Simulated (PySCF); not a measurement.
Positional isomers: styrene trifluoromethyl. Gas-phase values, no solvent. One relaxed conformer stands for each flexible species; it need not be the lowest. Strings in code marks are SMILES.

Level of theory: PBE-D3(BJ)/def2-TZVP // PBE0-D3(BJ)/def2-SVP in PySCF. Delta-SCF ions had no search for a lower state. Excitations are Tamm–Dancoff values on a coarser integration grid. The basis has no diffuse functions, so Rydberg states are missing or too high.

| species | S1 oscillator strength | S1 excitation (TDA) (eV) | vertical ionisation energy (Delta-SCF) (eV) | S1–T1 gap (TDA) (eV) |
|---|---|---|---|---|
| `C=Cc1cccc(C(F)(F)F)c1` (C–C–C–C torsion 180°) | 0.003 | 4.40 | 8.57 | 1.28 |
| `C=Cc1ccccc1C(F)(F)F` (C–C–C–C torsion 27°) | 0.008 | 4.49 | 8.61 | 1.25 |
| `FC(F)(F)/C=C/c1ccccc1` (C–C–C–C torsion 180°) | 0.009 | 4.42 | 8.63 | 1.33 |
| `c1ccc(cc1)/C=C\C(F)(F)F` (C–C–C–C torsion 152°) | 0.007 | 4.39 | 8.65 | 1.19 |
